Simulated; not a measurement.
Species: Lr37+. Configuration: [Kr] 4d10 4f14 5s2 5p4.

All-electron calculation, non-relativistic Kohn-Sham, TPSS, spin-polarised, spherical densities, point nucleus; open shells are filled with parallel spins first (spin-orbit coupling, left out, can overturn this in heavy ions); meta-GGA in the generalised Kohn-Sham scheme; relativity is left out, which matters for an element this heavy. Program: a radial shooting solver on a logarithmic mesh with Libxc functionals.

Energy parts (eV):
| part | energy |
|---|---|
| total | -895407.51 |
| kinetic | 895294.01 |
| electron-nucleus | -2040239.72 |
| Hartree | 262402.36 |
| exchange-correlation | -12864.16 |

Orbitals (lengths in bohr, moments of r in powers of bohr; <r^-3> diverges for s and p1/2; r(90%) holds 90 % of the orbital's charge):
| orbital | occ. | eigenvalue (eV) | <r^-3> | <1/r> | r(90%) | <r> |
|---|---|---|---|---|---|---|
| 1s up | 1 | -128306.1 | - | 102.5 | 0.0261 | 0.01467 |
| 1s down | 1 | -128305.3 | - | 102.5 | 0.0261 | 0.01467 |
| 2s up | 1 | -23771.29 | - | 24.42 | 0.0935 | 0.06111 |
| 2s down | 1 | -23770.98 | - | 24.42 | 0.0935 | 0.06111 |
| 2p up | 3 | -23119.85 | 40040 | 24.47 | 0.0829 | 0.05147 |
| 2p down | 3 | -23119.21 | 40040 | 24.47 | 0.0829 | 0.05147 |
| 3s up | 1 | -7093.707 | - | 9.736 | 0.219 | 0.1505 |
| 3s down | 1 | -7093.290 | - | 9.736 | 0.219 | 0.1505 |
| 3p up | 3 | -6768.994 | 9330 | 9.705 | 0.211 | 0.1424 |
| 3p down | 3 | -6768.416 | 9329 | 9.705 | 0.211 | 0.1424 |
| 3d up | 5 | -6165.902 | 1720 | 9.667 | 0.188 | 0.1227 |
| 3d down | 5 | -6165.314 | 1720 | 9.667 | 0.188 | 0.1227 |
| 4s up | 1 | -2727.056 | - | 4.566 | 0.441 | 0.3116 |
| 4s down | 1 | -2726.304 | - | 4.566 | 0.441 | 0.3115 |
| 4p up | 3 | -2570.299 | 2618 | 4.499 | 0.442 | 0.3088 |
| 4p down | 3 | -2569.421 | 2618 | 4.500 | 0.442 | 0.3087 |
| 4d up | 5 | -2278.204 | 453.5 | 4.374 | 0.439 | 0.3001 |
| 4d down | 5 | -2277.228 | 453.6 | 4.376 | 0.439 | 0.2999 |
| 4f up | 7 | -1872.349 | 126.2 | 4.194 | 0.420 | 0.2778 |
| 4f down | 7 | -1871.367 | 126.3 | 4.195 | 0.420 | 0.2776 |
| 5s up | 1 | -1387.023 | - | 2.439 | 0.790 | 0.5708 |
| 5s down | 1 | -1380.507 | - | 2.441 | 0.790 | 0.5706 |
| 5p up | 3 | -1315.152 | 902.1 | 2.385 | 0.804 | 0.5779 |
| 5p down | 1 | -1308.750 | 904.2 | 2.387 | 0.805 | 0.5779 |
| 5d up | 0 | -1184.389 | 151.4 | 2.280 | 0.831 | 0.5907 |
| 5d down | 0 | -1178.326 | 151.7 | 2.281 | 0.832 | 0.5909 |
| 6s up | 0 | -844.2874 | - | 1.524 | 1.25 | 0.9148 |
| 6s down | 0 | -842.1721 | - | 1.523 | 1.25 | 0.9157 |

The highest occupied level is 5p down at -1308.8 eV. Virial ratio -V/T = 2.00013. The electron density at the nucleus is 7.923e+05 e/bohr^3.

Run time: the run behind this needed 0.22 s of wall time on one thread (processor not recorded).
